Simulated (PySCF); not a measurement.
H$_{2}$HfI$_{2}$ (SMILES [I][HfH2][I]), singlet, at a GFN2-xTB geometry (such geometries of metal compounds can be far from the true shape) (core potentials on Hf, I).

PySCF was given this input:
```python
from pyscf import gto, scf, dft

mol = gto.Mole()
mol.atom = '''
    Hf   -0.76624572   -0.43211545    0.54355670
    I    -0.83512750    0.69617279   -2.02826489
    I     1.92918833   -0.07918979    1.25216386
    H    -1.75409959    0.60253026    1.62053960
    H    -1.06143269   -2.19031726    0.37673281
'''
mol.basis = 'def2-tzvp'
mol.ecp = {'Hf': 'def2-tzvp', 'I': 'def2-tzvp'}
mol.verbose = 4
mol.build()

mf = dft.RKS(mol)
mf.xc = 'pbe'
mf = mf.density_fit(auxbasis='def2-universal-jkfit')
mf.kernel()
```

**Question.** Estimate the nuclear repulsion energy that DF-PBE/def2-TZVP in PySCF returns for this input.

**Answer.** 210.2097 Eh

**Question.** What total energy does DF-PBE/def2-TZVP give?

**Answer.** -644.7134 Eh

**Question.** What HOMO energy does DF-PBE/def2-TZVP give?

**Answer.** -6.77 eV

**Question.** What number of basis functions does DF-PBE/def2-TZVP give?

**Answer.** 152

**Question.** Predict the Mulliken (on the basis functions themselves) charges in atom order from DF-PBE/def2-TZVP.

**Answer.** Hf1 0.76, I2 -0.26, I3 -0.26, H4 -0.12, H5 -0.12
